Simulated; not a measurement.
Reactions of BH7SiSn (`[BH2][SnH2][SiH3]`).

Computed with an electronic-structure code on PBE0-D4/def2-TZVP structures; ΔE is electronic, products minus reactants. CBS: MP2 limit from def2 TZ/QZ plus the TZ coupled-cluster correction, frozen cores. This one scheme is used for every species. Functionals use def2-TZVPP. Elements past krypton have def2 core potentials. For Ge, Sn outer-core shells are correlated without core-valence functions, which leaves a few kJ/mol of doubt a bond. Scalar relativity is left out up to krypton. Each species was taken in one conformer, which may not be the lowest.

| reaction | CCSD(T)/CBS(def2) (kJ/mol) |
| --- | --- |
| `[BH2][SnH2][SiH3]` + `C=C1CC1` → `BC=C1CC1` + `[SiH3][SnH3]` | -38 |
| `[BH2][SnH2][SiH3]` + `C=C=CC` → `BC(C)=C=C` + `[SiH3][SnH3]` | -41 |
| `[BH2][SnH2][SiH3]` + `CB[SiH2]S` → `BS[SiH2]BC` + `[SiH3][SnH3]` | ? |
| `[BH2][SnH2][SiH3]` + `C=C(N)O` → `BOC(=C)N` + `[SiH3][SnH3]` | ? |
| `[BH2][SnH2][SiH3]` + `O=[C](O)[GeH3]` → `BO[C](=O)[GeH3]` + `[SiH3][SnH3]` | -114 |
| `[BH2][SnH2][SiH3]` + `BF` → `F[BH][SnH2][SiH3]` + BH₃ | 12 |
| `[BH2][SnH2][SiH3]` + `C=CN[SiH3]` → `BN([SiH3])C=C` + `[SiH3][SnH3]` | -143 |

(1) Fill in the missing values. (Best estimate.)

Largest T1 diagnostic: 0.015, for `BO[C](=O)[GeH3]`.

Results:

(1) Computed: `[BH2][SnH2][SiH3]` + `CB[SiH2]S` → `BS[SiH2]BC` + `[SiH3][SnH3]`: -99.2 kJ/mol; `[BH2][SnH2][SiH3]` + `C=C(N)O` → `BOC(=C)N` + `[SiH3][SnH3]`: -131.1 kJ/mol.

Wall-clock times of runs on species here: PBE0-D4/def2-TZVP vibrational analysis (13 runs), 2.1 s to 2.7 min each. They ran on 2 to 4 threads of various AMD EPYC, Arm Neoverse and Intel Xeon processors (where recorded), plus one NVIDIA H100 GPU for 2 of the runs. Some shared hosts and GPUs; development build.
